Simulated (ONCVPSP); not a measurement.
# Building the ONCV potential for Zr (Z = 40) (PBEsol, scalar-relativistic).

| Property | Result |
| --- | --- |
| Element | Zr |
| Generator | ONCVPSP 4.0.1 |
| Type | optimised norm-conserving Vanderbilt (ONCV) |
| Functional | PBEsol |
| Relativity | scalar-relativistic |
| Frozen core | [Ar] 3d10 |
| Valence charge | 12 |
| Reference configuration | 4s2 4p6 4d2 5s1.75 5p0.25 |
| Partial waves | 4s+5s: rc 2.35 bohr, ncon 4, nbas 8, qcut 5.8 1/bohr, 3 projectors, debl 1.7 Ha; 4p+5p: rc 2.65 bohr, ncon 4, nbas 9, qcut 4.2 1/bohr, 2 projectors; 4d: rc 1.75 bohr, ncon 4, nbas 7, qcut 5.5 1/bohr, 1 projector |
| Local potential | polynomial inside 1.15 bohr (lpopt 5, dvloc0 0 Ha) |
| Core correction | Teter function fitted to the true core (icmod 2), fcfact 0.26 |

All-electron outer shells of the reference configuration (PBEsol, scalar-relativistic, ld1.x):

| shell | level (eV) | outermost node (bohr) | outermost maximum (bohr) |
| --- | --- | --- | --- |
| 3p | -317.70 | 0.18 | 0.40 |
| 3d | -175.02 | – | 0.35 |
| 4s | -54.78 | 0.55 | 1.08 |
| 4p | -32.75 | 0.56 | 1.17 |
| 5s | -4.66 | 1.47 | 3.15 |
| 4d | -3.89 | 0.58 | 1.61 |
| 5p | -1.61 | 1.70 | 4.10 |

Results:

- Cutoffs needed: 14 Ha and 38 Ha (the cutoffs (Ha) at which the residual kinetic energy of the hardest occupied pseudo-wave falls to 1 and 0.1 mHa per electron)
- Ghost test: no bound ghost flagged; GHOST(+) flagged for p at 118.0 eV, s at 159.6 eV
- Largest excitation error: -11 meV (all-electron minus pseudo) for 4s2 4p6 4d2 5s0 5p0, out of 4 test configurations
- rms error of d²Exc/dni dnj: 2.79 mHa without and 1.19 mHa with the model core

Generation and tests took about 5.4 s on one core of a shared server CPU.
